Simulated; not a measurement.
Isolated molecules relaxed with PBE0-D4/def2-TZVP; ΔE leaves out vibrations. CBS: MP2 limit from def2 TZ/QZ plus the TZ coupled-cluster correction, frozen cores. This one scheme is used for every species. Functionals use def2-TZVPP. def2 core potentials past Kr. For Sn outer-core shells are correlated without core-valence functions, which leaves a few kJ/mol of doubt a bond. Each species was taken in one conformer, which may not be the lowest.

Consider the ligand exchange at the Sn–C bond: `CC(C)[CH2][Sn]([Cl])([Cl])[Cl]` + NH₃ → `[NH2][Sn]([Cl])([Cl])[Cl]` + `CC(C)C`.

Q: Is it downhill or uphill in electronic energy at CCSD(T)/CBS, and by how much? (Best estimate.)

A: Computed: Uphill: ΔE = +8.7 kJ/mol.

Q: What do these levels give: LDA (SPW92), BLYP-D4, ωB97X-V, revPBE, BHLYP, HF/def2-SVP? (Estimate.)

A: the program gave: LDA (SPW92) 8.1, BLYP-D4 5.2, ωB97X-V 1.2, revPBE -5.9, BHLYP -10.0, HF/def2-SVP -10.2 kJ/mol.

Largest T1 diagnostic among the species: 0.011.

In def2-TZVPP, CCSD(T) changes the Hartree–Fock value by +25.0 kJ/mol (the triples alone add +3.2 kJ/mol) and MP2 changes it by +30.0 kJ/mol. Leaving LDA and LC-ωPBE aside and taking each functional with its dispersion term where it has one, the values, not all of them listed here, spread over 10.2 kJ/mol, from B2PLYP to PBE-D4. LDA lies +9.4 kJ/mol from PBE without D4.

Wall times of runs on species here (4 to 17 atoms): BLYP-D4/def2-TZVPP single point (4 runs), 0.46 to 15 s each on 2 to 5 threads, plus one NVIDIA H100 GPU for one of the runs; PBE0-D4/def2-TZVP vibrational analysis (3 runs), 7.5 s to 8.9 min each on 2 to 4 threads. They ran on AMD EPYC 7R13 or Intel Xeon 6975P-C (where recorded). Some hosts and some GPUs were shared with other jobs. The program was a development build.
